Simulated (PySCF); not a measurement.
**Removing the step error of a finite difference**

System: methyl chloride (CH₃Cl), singlet, geometry from GFN2-xTB, atoms displaced at random by about 0.08 Å a coordinate. Level: HF/6-31G, gradient (PySCF). Sums are taken with unrounded values, so a last digit can differ.

Central differences of the energy along x of atom 1 gave a gradient component of 0.033452 Eh/bohr at step 0.05 and 0.035255 Eh/bohr at step 0.2 (atomic units).

Extrapolate to zero step.

The leading error of a symmetric difference goes as h², so A(h) = A0 + c h². Then c = (0.035255 - (0.033452))/(0.2² - 0.05²) = 0.0481 (atomic units) and A0 = 0.033452 - c × 0.05² = 0.033332 Eh/bohr. The analytic value from the same program and level is 0.033329 Eh/bohr: the smaller step missed it by 0.000123, the extrapolation by 0.000002.
